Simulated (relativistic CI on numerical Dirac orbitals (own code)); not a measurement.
Electric-dipole transitions in Es78+

Calculated at this level of theory: Dirac-Coulomb-Breit CI, KLI orbitals optimised for each configuration, a model potential for QED, unscaled Slater integrals (own radial code, finite nucleus).

Configurations in the expansion (outside the closed core [Ne]): 3s2.3p6.3d3, 3s2.3p5.3d4, 3s.3p6.3d4, 3s2.3p6.3d2.4s, 3s2.3p6.3d2.4p, 3s2.3p6.3d2.4d, 3s2.3p5.3d3.4s, 3s2.3p6.3d2.4f, 3s2.3p5.3d3.4p, 3s2.3p6.3d.4s.4p, 3s.3p6.3d3.4s, 3p6.3d5, 3p5.3d6, 3p5.3d5.4s, 3s2.3p6.3d.4s2, 3s2.3p6.4s2.4p, 3s2.3p6.4s2.4d, 3s2.3p6.3d.4s.4d, 3s2.3p6.4s.4p.4d, 3s2.3p6.4s.4d2, 3s2.3p5.3d.4s2.4d. Double excitations out of closed p, d and f shells are left out; levels of such configurations are missing from the list, as are those of other unlisted configurations, and high levels can miss mixing partners. These lack a partner that the ground configuration has and come out too high: 3s2.3p5.3d3.4p.

```
λ vac (nm)                      Lower                       Upper   A (s⁻¹)        gf  Branching (%)
   0.63458     3s2.3p6.3d3 2G_7/2 [5]   3s2.3p5.3d4 2D°_5/2 [145]  3.25e+13  1.18e+00           40.1
   0.63727     3s2.3p6.3d3 2H_9/2 [4]   3s2.3p5.3d4 2F°_7/2 [144]  5.12e+13  2.49e+00           64.4
   0.63890    3s2.3p6.3d3 4F_9/2 [10]   3s2.3p5.3d4 4D°_7/2 [165]  2.58e+13  1.26e+00           40.9
   0.63991     3s2.3p6.3d3 4F_7/2 [9]   3s2.3p5.3d4 2F°_5/2 [161]  3.55e+13  1.31e+00           62.3
   0.63999     3s2.3p6.3d3 4F_7/2 [9]   3s2.3p5.3d4 2G°_9/2 [160]  1.76e+13  1.08e+00           33.2
   0.64102   3s2.3p6.3d3 2H_11/2 [12]   3s2.3p5.3d4 2G°_9/2 [167]  4.37e+13  2.69e+00           96.6
   0.64215    3s2.3p6.3d3 4F_9/2 [10]   3s2.3p5.3d4 2G°_9/2 [160]  2.14e+13  1.33e+00           40.4
   0.64344    3s2.3p6.3d3 2F_7/2 [15]   3s2.3p5.3d4 2F°_7/2 [169]  3.91e+13  1.94e+00           66.3
   0.64366    3s2.3p6.3d3 4P_5/2 [14]   3s2.3p5.3d4 4D°_7/2 [165]  3.34e+13  1.66e+00           53.0
   0.64518   3s2.3p6.3d3 2H_11/2 [12]  3s2.3p5.3d4 2H°_11/2 [162]  4.91e+13  3.67e+00           75.9
   0.64524     3s2.3p6.3d3 2D_3/2 [1]   3s2.3p5.3d4 4D°_1/2 [137]  6.93e+13  8.65e-01           99.9
   0.64563    3s2.3p6.3d3 4F_9/2 [10]   3s2.3p5.3d4 4D°_7/2 [159]  2.48e+13  1.24e+00           60.2
   0.64795     3s2.3p6.3d3 2D_5/2 [7]   3s2.3p5.3d4 2D°_5/2 [145]  3.61e+13  1.36e+00           44.5
   0.64817    3s2.3p6.3d3 2G_9/2 [33]  3s2.3p5.3d4 2H°_11/2 [195]  3.84e+13  2.90e+00           99.8
   0.65402     3s2.3p6.3d3 2G_7/2 [5]   3s2.3p5.3d4 2G°_7/2 [142]  1.92e+13  9.87e-01           57.9
   0.65428     3s2.3p6.3d3 4F_5/2 [2]   3s2.3p5.3d4 4D°_3/2 [139]  2.55e+13  6.54e-01           73.1
   0.65533     3s2.3p6.3d3 2H_9/2 [4]   3s2.3p5.3d4 2H°_9/2 [140]  2.70e+13  1.74e+00           83.0
   0.67861  3s2.3p5.3d4 2H°_11/2 [23]     3s.3p6.3d4 2G_9/2 [172]  4.29e+13  2.96e+00           60.1
    1.5728   3s2.3p6.3d3 2H_11/2 [12]   3s2.3p5.3d4 2G°_9/2 [121]  5.67e+12  2.10e+00           94.6
    1.5730     3s2.3p6.3d3 4F_5/2 [2]    3s2.3p5.3d4 2D°_5/2 [72]  3.24e+12  7.22e-01           74.8
    1.5759     3s2.3p6.3d3 2H_9/2 [4]    3s2.3p5.3d4 2F°_7/2 [79]  2.69e+12  8.01e-01           95.5
    1.5808     3s2.3p6.3d3 2D_3/2 [1]    3s2.3p5.3d4 2D°_3/2 [32]  5.68e+12  8.52e-01           99.3
    1.5859     3s2.3p6.3d3 2G_7/2 [5]    3s2.3p5.3d4 2F°_5/2 [77]  4.57e+12  1.04e+00           87.9
    1.5877     3s2.3p6.3d3 2H_9/2 [4]    3s2.3p5.3d4 2H°_9/2 [76]  5.42e+12  2.05e+00           86.7
    1.5877     3s2.3p6.3d3 4F_5/2 [2]    3s2.3p5.3d4 4D°_3/2 [69]  4.13e+12  6.25e-01           84.3
    1.5911     3s2.3p6.3d3 2D_5/2 [7]    3s2.3p5.3d4 2D°_5/2 [83]  5.57e+12  1.27e+00           89.9
    1.5932     3s2.3p6.3d3 2G_7/2 [5]    3s2.3p5.3d4 2G°_7/2 [75]  4.49e+12  1.37e+00           74.3
    1.6001     3s2.3p6.3d3 2D_3/2 [1]    3s2.3p5.3d4 2F°_5/2 [31]  5.09e+12  1.17e+00           99.1
    1.6129    3s2.3p6.3d3 4F_9/2 [10]   3s2.3p5.3d4 2H°_9/2 [109]  4.27e+12  1.67e+00           89.0
    1.6220   3s2.3p6.3d3 2H_11/2 [12]  3s2.3p5.3d4 2H°_11/2 [112]  4.28e+12  2.02e+00           92.5
```

Terms are leading LS components. Brackets give the number of a level in order of energy, since labels repeat. The list gives strong lines, with weight on those to low levels, without lines whose two gauges differ by over a factor of 2.5, among the lowest 200 of 2203 levels, so that lines to higher ones, which can be the strongest, are missing. Levels whose partners in the same complex of configurations lie outside the list can be far off, and so can their lines. Rates are taken at the computed energies, electric ones in the length gauge.

At this charge energies of transitions that change n are usually good to better than 1 %, and those within a shell (Δn = 0) to a few per cent.

LS names give the leading component of a level, which can be under half, so a name can repeat, a term be missing and a line seem to break the LS rules.

Timing: the run behind this took 1.1 s on one thread of Intel Xeon 6975P-C (Granite Rapids). The host was shared with other jobs.
